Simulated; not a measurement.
Reactions of C3H10BN (`CCBCN`).

Program: an electronic-structure code. Geometries: PBE0-D4/def2-TZVP. ΔE: electronic, gas phase. CBS: MP2 limit from def2 TZ/QZ plus the TZ coupled-cluster correction, frozen cores. This one scheme is used for every species, atoms too. DFT in def2-TZVPP. No spin–orbit coupling; open shells (•) take unrestricted orbitals. Spin–orbit coupling would lower the free atoms: a little for B, C. def2 core potentials past Kr. Bonds to Sb are less sure, by a few kJ/mol each and by 10 to 20 or more in all where they break to atoms, as the def2 sets lack core-valence functions. One conformer a species, not always the lowest.

| reaction | CCSD(T)/CBS(def2) (kJ/mol) |
| --- | --- |
| `CCBCN` → B• + 3 C• + 10 H• + N• | 5643 |
| `CCBCN` → `CBCN` + `[CH2]` (triplet) | 426 |
| `CCBCN` + `[SiH3]S` → `CCBS[SiH3]` + CH₃NH₂ | -91 |
| `CCBCN` → `CC(C)BN` | -177 |
| `CCBCN` + `[OH][SbH][SiH3]` → `C[O][SbH][SiH3]` + `CBCN` | 47 |
| `CCBCN` + `NC(N)O` → `CNC(N)O` + `CBCN` | ? |
| `CCBCN` → `[BH]CC`• + `[CH2]N`• | 408 |
| `CCBCN` + silanol → `CCBO[SiH3]` + CH₃NH₂ | -138 |
| `CCBCN` + H₂ → `CBCC` + NH₃ | ? |
| `CCBCN` + `N[SiH3]` → `CCBN[SiH3]` + CH₃NH₂ | ? |

(1) Fill in the missing values. (Best estimate.)

Largest T1 diagnostic: 0.016, for `[CH2]N`•.

## Answers

(1) The calculation gave: `CCBCN` + `NC(N)O` → `CNC(N)O` + `CBCN`: +15.5 kJ/mol; `CCBCN` + H₂ → `CBCC` + NH₃: -109.4 kJ/mol; `CCBCN` + `N[SiH3]` → `CCBN[SiH3]` + CH₃NH₂: -133.6 kJ/mol.

Wall times of runs on species here (2 to 15 atoms): PBE0-D4/def2-TZVPP single point (20 runs), 0.05 to 4.4 s each; CCSD(T)/def2-TZVPP single point (20 runs), 0.1 s to 16 min each. They ran on 2 to 4 threads of various AMD EPYC, Arm Neoverse and Intel Xeon processors (where recorded). Some hosts were shared, so the times are rough. The program was a development build.
